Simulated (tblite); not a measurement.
C5H9FSSi2.
Z-matrix (Å and degrees, GFN2-xTB geometry), rows numbered from 1:
```
C 
S   1  1.8209
Si  2  2.1658  1   99.70
C   3  1.8824  2  107.70  1    63.69
C   4  1.3330  3  124.63  2  -102.71
Si  5  1.8807  4  125.53  3    -2.57
C   6  1.8946  5  107.09  4    -9.50
F   7  1.3651  6  113.32  5  -169.54
C   7  1.3279  6  128.31  5     9.14
H   1  1.0856  2  109.57  3    61.05
H   1  1.0859  2  109.63  3   -60.26
H   1  1.0845  2  106.85  3  -179.69
H   3  1.4568  2  103.70  1  -175.88
H   4  1.0858  3  116.36  2    74.30
H   5  1.0857  4  118.63  3   177.50
H   6  1.4701  5  110.63  4   108.82
H   6  1.4662  5  110.96  4  -127.38
H   9  1.0839  3  119.07  2   -75.13
```

Computed values, GFN2-xTB/tblite, gas phase, harmonic and unscaled. Errors from tens to a few hundred cm⁻¹ against measured bands are possible. Modes of hydrogen on silicon can be 10 to 20 % off. One conformer, not necessarily the lowest.

Harmonic wavenumbers (cm⁻¹): 40.0, 47.8, 74.2, 98.4, 129.3, 181.4, 230.3, 250.9, 282.6, 312.2, 328.1, 370.0, 456.8, 492.4, 514.2, 568.3, 569.2, 593.6, 626.9, 644.2, 695.1, 727.2, 729.2, 769.9, 774.0, 839.1, 850.4, 949.7, 957.4, 962.5, 1047.4, 1168.6, 1235.1, 1320.9, 1325.9, 1449.9, 1455.3, 1621.1, 1632.1, 2206.5, 2243.4, 2310.8, 2990.5, 3008.3, 3025.5, 3030.6, 3032.0, 3063.0.

A = 1407, B = 732.3, C = 638.1 MHz; mass 175.995 u (most abundant isotopes); point group C1, symmetry number 1.

Problem. What is the zero-point energy?

Solution. ½Σν̃ = 26116 cm⁻¹ = 74.67 kcal/mol.

Problem. Entropy at 350 K, 1 bar (ideal gas, RRHO, classical rotation)?

Solution. Translation 42.23, rotation 31.05, vibration 44.92: S = 118.2 cal/(mol K).

Problem. And Cp and H(350 K) − H(0)?

Solution. Cp = 51.34 cal/(mol K), of which vibrations give 43.39 (their classical limit is 48 R = 95.4); H(350 K) − H(0) = 10.82 kcal/mol without the zero-point energy, 8.03 from vibrations.

Problem. Blend soft modes into free rotors: weight 1/[1 + (100 cm⁻¹/ν̃)⁴] for the oscillator and the rest for a rotor with moment μB/(μ + B), μ = h/(8π²ν), B = 10⁻⁴⁴ kg m². What vibrational entropy results?

Solution. 40.57 cal/(mol K) in place of 44.92, which changes −T·S at 350 K by +1.52 kcal/mol.

Problem. Which modes carry the vibrational entropy at 350 K?

Solution. 40.0 cm⁻¹: 5.58; 47.8 cm⁻¹: 5.22; 74.2 cm⁻¹: 4.35; 98.4 cm⁻¹: 3.80; 129.3 cm⁻¹: 3.27; 181.4 cm⁻¹: 2.62 cal/(mol K); the other 42 give 20.08 together.

Problem. How do the functions run with temperature in this model?

Solution. 
```json
{"T (K)": "50", "S (cal/(mol K))": "62.8", "Cp (cal/(mol K))": "15.1", "H − H(0) (kcal/mol)": "0.56", "G − H(0) (kcal/mol)": "-2.58", "ln q(vib)": "0.89"}
{"T (K)": "100", "S (cal/(mol K))": "75.3", "Cp (cal/(mol K))": "21.7", "H − H(0) (kcal/mol)": "1.48", "G − H(0) (kcal/mol)": "-6.05", "ln q(vib)": "2.58"}
{"T (K)": "298.15", "S (cal/(mol K))": "110.4", "Cp (cal/(mol K))": "46.2", "H − H(0) (kcal/mol)": "8.28", "G − H(0) (kcal/mol)": "-24.62", "ln q(vib)": "9.33"}
{"T (K)": "373.15", "S (cal/(mol K))": "121.5", "Cp (cal/(mol K))": "53.4", "H − H(0) (kcal/mol)": "12.03", "G − H(0) (kcal/mol)": "-33.33", "ln q(vib)": "11.81"}
{"T (K)": "500", "S (cal/(mol K))": "138.6", "Cp (cal/(mol K))": "62.9", "H − H(0) (kcal/mol)": "19.44", "G − H(0) (kcal/mol)": "-49.85", "ln q(vib)": "15.87"}
{"T (K)": "750", "S (cal/(mol K))": "166.6", "Cp (cal/(mol K))": "75.2", "H − H(0) (kcal/mol)": "36.83", "G − H(0) (kcal/mol)": "-88.13", "ln q(vib)": "23.21"}
{"T (K)": "1000", "S (cal/(mol K))": "189.4", "Cp (cal/(mol K))": "83.1", "H − H(0) (kcal/mol)": "56.69", "G − H(0) (kcal/mol)": "-132.72", "ln q(vib)": "29.72"}
```

q(vib) and H(0) count from the zero-point level.

Hindered rotation and anharmonicity are outside this model. Other conformers, if any are populated, would add a mixing term that is left out. The structure is chiral; the term R ln 2 for an equal mix with its mirror image is left out.

Time: 1.6 s of wall time. Hardware: one thread, Arm Neoverse N1 (aarch64), no GPU, shared host with 64 logical CPUs at a one-minute load of 39. This covers the Hessian and the dipole derivatives.
